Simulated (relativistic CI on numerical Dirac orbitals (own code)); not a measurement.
**One change at a time: Cn⁸³⁺**

Base calculation: Dirac-Coulomb-Breit CI, separate exchange-only KLI orbitals for each configuration, QED by a radiative potential, unscaled Slater integrals.

CI space (outside the closed core [Ar]): 3d10 4s, 3d10 4p, 3d10 4d, 3d10 4f, 3d10 5s, 3d10 5p, 3d10 5d, 3d9 4s2, 3d10 5f, 3d10 5g, 3d9 4p2, 3d8 4s 4p2, 3d9 4p 4d, 3d10 6s, 3d9 4s 4p, 3d8 4s 4d2. Levels of other configurations are missing.

Variants: (1) P86 correlation estimate; (2) Breit term removed. Shifts of the energy above 3d10 4s 2S_1/2, in eV, for the lowest level and the first level of each name with at least 55 % of one term (blank where a level changes its place among those of its configuration and J or its character, or is not in the variant):

```
            Level     Base   Δ(1)    Δ(2)
   3d10 4s 2S_1/2     0.00   0.00    0.00
  3d10 4p 2P°_1/2   207.94  +0.06   -6.33
  3d10 4p 2P°_3/2  1188.40  +0.06   +3.00
   3d10 4d 2D_3/2  1474.33  +0.24   +4.28
   3d10 4d 2D_5/2  1650.42  +0.24   +6.86
  3d10 4f 2F°_5/2  1939.00  -0.38   +8.16
  3d10 4f 2F°_7/2  1995.77  -0.38  +10.01
   3d10 5s 2S_1/2  3274.41  -0.06   +6.51
  3d10 5p 2P°_1/2  3375.79  +0.01   +3.41
  3d10 5p 2P°_3/2  3843.88  +0.01   +7.45
   3d9 4s2 2D_5/2  3921.20  +1.54   +3.21
   3d10 5d 2D_3/2  3982.95  +0.10   +8.15
   3d10 5d 2D_5/2  4070.23  +0.10   +9.51
  3d10 5f 2F°_5/2  4200.32  -0.26  +10.26
  3d10 5f 2F°_7/2  4231.49  -0.26  +11.03
   3d10 5g 2G_7/2  4303.76  +0.60  +11.55
   3d10 5g 2G_9/2  4318.42  +0.60  +11.74
   3d9 4s2 2D_3/2  4394.53  +1.54  +10.41
3d9 4s 4p 4F°_3/2  4576.03  +1.62   +3.81
   3d10 6s 2S_1/2  4913.93  +0.21   +8.96
3d9 4s 4p 4F°_9/2  5086.23  +1.62   +6.95
3d9 4s 4p 4D°_7/2  5095.65  +1.62   +6.23
```

At this charge energies of transitions that change n are usually good to better than 1 %, and those within a shell (Δn = 0) to a few per cent.

Ionisation energy from the two ground configurations alone: base 8182.21 eV; Breit term removed 8194.1 eV.

LS names give the leading component of a level, which can be under half, so a name can repeat, a term be missing and a line seem to break the LS rules.

Cost: 3 timed runs behind this needed 0.76 to 1.1 s of wall time each, on one thread (processor not recorded).
